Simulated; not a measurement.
Basis-set extrapolation for `C=C[Si](F)Cl` radical (PBE0-D4/def2-TZVP geometry, frozen core, the Gaussian-basis code of the program). Multiplicity 2, UHF reference.

```
                      def2-TZVPP   def2-QZVPP
                 HF  -925.520368  -925.550715
    MP2 correlation    -0.843843    -0.916976
CCSD(T) correlation    -0.923250      not run
```

Energies in hartree. Use E(X) = E(∞) + A·exp(−7.88·√X) for Hartree–Fock and E(X) = E(∞) + B·X^(−2.97) for correlation, with X = 3 and 4, and add CCSD(T) minus MP2 of the smaller set to the MP2 limit.

**Question.** What is the CCSD(T) energy at the basis-set limit?

**Answer.** HF limit: -925.550715 + (-0.030347) × 0.13774 = -925.55489. MP2 limit: -0.916976 + (-0.073133) × 0.74074 = -0.97115. Higher-order term: -0.923250 − (-0.843843) = -0.07941. Total: -926.60545 hartree, 424.9 kJ/mol below CCSD(T)/def2-TZVPP.

Wall-clock times of runs on this molecule (8 atoms): PBE0-D4/def2-TZVPP single point, 4.4 s; CCSD(T)/def2-TZVPP single point, 3.7 min. They ran on 4 threads of Intel Xeon Platinum 8488C. The hosts were shared, so the times are rough. The program was a development build.
